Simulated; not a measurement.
Isolated molecules relaxed with PBE0-D4/def2-TZVP; ΔE leaves out vibrations. CCSD(T)/CBS is the MP2 limit (def2-TZVPP, def2-QZVPP) plus CCSD(T) − MP2 in def2-TZVPP, frozen cores. This one scheme is used for every species. Each species was taken in one conformer, which may not be the lowest.

`OC(F)(F)N[SiH3]` + NH₃ → `NC(F)(F)N[SiH3]` + H₂O  (substitution at a C–O bond)

`OC(F)(F)N[SiH3]`:

```xyz
11

O     0.806   -2.039    0.102
C     0.699   -0.718    0.388
F     1.652    0.013   -0.259
F     1.007   -0.541    1.719
N    -0.550   -0.228    0.045
Si   -0.876    1.362   -0.574
H     1.577   -2.386    0.565
H    -1.298   -0.869    0.247
H    -2.358    1.443   -0.595
H    -0.343    1.548   -1.945
H    -0.316    2.416    0.307
```

NH₃:

Z-matrix (Å, degrees):
```
N
H 1 1.013
H 1 1.013 2 107.1
H 1 1.013 2 107.1 3 -114.5
```

`NC(F)(F)N[SiH3]`:

Z-matrix (Å, degrees):
```
C
F 1 1.372
F 1 1.378 2 103.2
N 1 1.408 2 107.0 3 -120.2
N 1 1.391 2 113.3 3 117.7
H 4 1.010 1 111.2 2 42.3
H 4 1.011 1 111.1 2 166.0
Si 5 1.739 1 122.2 2 87.5
H 5 1.008 1 113.8 2 -72.2
H 8 1.484 5 111.7 1 74.6
H 8 1.486 5 103.9 1 -168.1
H 8 1.483 5 113.0 1 -49.1
```

H₂O:

Z-matrix (Å, degrees):
```
O
H 1 0.960
H 1 0.960 2 105.1
```

```
          species  SCS-MP2/def2-QZVPP energy (Eh)
`OC(F)(F)N[SiH3]`                      -659.46298
              NH₃                       -56.47914
`NC(F)(F)N[SiH3]`                      -639.59736
              H₂O                       -76.34808
```

Problem. Work out ΔE.

Solution. ΔE = (-639.59736) + (-76.34808) − (-659.46298) − (-56.47914) = -0.00332 Eh = -2.1 kcal/mol. CCSD(T)/CBS gives -2.2 kcal/mol.

Largest T1 diagnostic among the species: 0.011.

In def2-TZVPP, CCSD(T) changes the Hartree–Fock value by −2.3 kcal/mol (the triples alone add −0.2 kcal/mol) and MP2 changes it by −3.1 kcal/mol. The D4 term adds −1.1 kcal/mol with B3LYP and −0.6 kcal/mol with PBE0; it sums over pairs of atoms, weighted by their polarisabilities, and B3LYP, whose exchange is more repulsive, gets the larger term.

B3LYP here is the variant with VWN-RPA as its local correlation; programs differ in this.

Wall times of runs on species here (3 to 12 atoms): PBE0-D4/def2-TZVPP single point (4 runs), 0.2 to 9.6 s each on 2 to 4 threads; PBE0-D4/def2-TZVP vibrational analysis (2 runs), 0.8 to 7.5 s each on 2 threads; CCSD(T)/def2-QZVPP single point (2 runs), 1.4 to 10 s each on 2 threads; PBE0-D4/def2-TZVP relaxation (4 runs), 0.8 to 92 s each on 2 to 4 threads; MP2/def2-QZVPP single point (2 runs), 15 to 61 s each on 4 threads; CCSD(T)/def2-TZVPP single point (4 runs), 0.3 s to 7.5 min each on 2 to 4 threads. They ran on various AMD EPYC and Intel Xeon processors (where recorded). Some hosts were shared, so the times are rough. The program was a development build.
